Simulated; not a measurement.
Correlation energies from several functionals, in hartree. Species: Sb [Kr] 4d10 5s2 5p3; Bi [Hg] 6p3; Rg [Rn] 5f14 6d10 7s1; Lr+ [Rn] 5f14 7s2. All-electron calculation, non-relativistic Kohn-Sham, PBE, spin-polarised, spherical densities, point nucleus. Program: a radial shooting solver on a logarithmic mesh with Libxc functionals. Every spin shell is full or empty, so the densities are truly spherical. Functionals are evaluated on that one density, not self-consistently.

| functional | Sb | Bi | Rg | Lr+ |
|---|---|---|---|---|
| PW92 | -4.8336 | -8.6277 | -12.087 | -11.049 |
| PZ | -4.8305 | -8.6340 | -12.103 | -11.064 |
| Chachiyo | -4.7689 | -8.5332 | -11.967 | -10.939 |
| PW91 | -2.9194 | -5.4605 | -7.8488 | -7.1183 |
| AM05 | -4.5055 | -8.1365 | -11.469 | -10.468 |
| TPSS | -2.7029 | -5.0872 | -7.3429 | -6.6535 |
| revTPSS | -2.7364 | -5.1309 | -7.3933 | -6.7017 |
| SCAN | -2.6999 | -5.1222 | -7.4014 | -6.7308 |

Run times: 4 timed runs behind this took 0.16 to 0.26 s of wall time each, on one thread (processor not recorded).
